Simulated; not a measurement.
Results of a calculation; reference values are marked as such.
Eu3+, configuration [Kr] 4d10 4f6 5s1.5 5p6 5f0.5 (fractional occupations, a model configuration). Level of theory: scalar-relativistic Kohn-Sham, LDA (Slater exchange, Perdew-Wang correlation), spin-unpolarised, spherical densities, point nucleus (a radial shooting solver on a logarithmic mesh with Libxc functionals).

Local quantities along the radius. ELF = 1/(1 + alpha^2) is the electron localisation function; alpha = (tau - tau_W)/tau_unif compares the Pauli kinetic energy density with that of the uniform gas; r v_xc is r times the local exchange-correlation potential (hartree bohr). tau is taken from the large components.

| r (bohr) | ELF | alpha | r v_xc |
|---|---|---|---|
| 0.00203 | 0.999 | 0.02707 | -0.1229 |
| 0.002774 | 0.999 | 0.03070 | -0.1590 |
| 0.00379 | 0.999 | 0.03698 | -0.2034 |
| 0.005177 | 0.998 | 0.04810 | -0.2561 |
| 0.007016 | 0.995 | 0.06834 | -0.3142 |
| 0.009585 | 0.988 | 0.1109 | -0.3771 |
| 0.0131 | 0.958 | 0.2093 | -0.4368 |
| 0.01789 | 0.827 | 0.4572 | -0.4860 |
| 0.02444 | 0.498 | 1.005 | -0.5255 |
| 0.03339 | 0.326 | 1.437 | -0.5812 |
| 0.04562 | 0.508 | 0.9839 | -0.6868 |
| 0.06232 | 0.731 | 0.6065 | -0.8131 |
| 0.08514 | 0.655 | 0.7261 | -0.8886 |
| 0.1163 | 0.354 | 1.351 | -0.9232 |
| 0.1589 | 0.513 | 0.9738 | -1.054 |
| 0.2171 | 0.746 | 0.5835 | -1.184 |
| 0.2942 | 0.446 | 1.115 | -1.117 |
| 0.4019 | 0.296 | 1.543 | -1.116 |
| 0.5491 | 0.721 | 0.6220 | -1.309 |
| 0.7501 | 0.561 | 0.8843 | -1.266 |
| 1.025 | 0.295 | 1.548 | -1.119 |
| 1.4 | 0.562 | 0.8825 | -1.088 |
| 1.913 | 0.584 | 0.8436 | -0.9445 |
| 2.613 | 0.079 | 3.410 | -0.6561 |
| 3.57 | 0.002 | 20.97 | -0.4690 |
| 4.877 | 0.003 | 17.15 | -0.4687 |
| 6.662 | 0.001 | 26.74 | -0.3926 |
| 9.102 | 0.000 | 98.39 | -0.2238 |

On this mesh the ELF has minima near r = 0.033, 0.12, 0.35, 1.0 bohr, which separate the shells, and maxima near 0.073 (0.74), 0.22 (0.75), 0.55 (0.72), 1.6 (0.64).

Self-consistent cycle (total energy in hartree, residual of the potential): 1: -10824.10588, 1e+01; 2: -10832.05953, 5e+00; 3: -10833.89520, 6e-01; 4: -10833.83142, 8e-01; 5: -10833.92755, 4e-02; 6: -10833.93083, 4e-03; 7: -10833.93082, 2e-03; 8: -10833.93083, 9e-04; 9: -10833.93083, 3e-04; 10: -10833.93083, 1e-04; 11: -10833.93083, 6e-05; 12: -10833.93083, 2e-06; 13: -10833.93083, 6e-08; 14: -10833.93083, 5e-09.

The run behind this took 0.23 s on one thread of Arm Neoverse N1. The host was shared with other jobs.
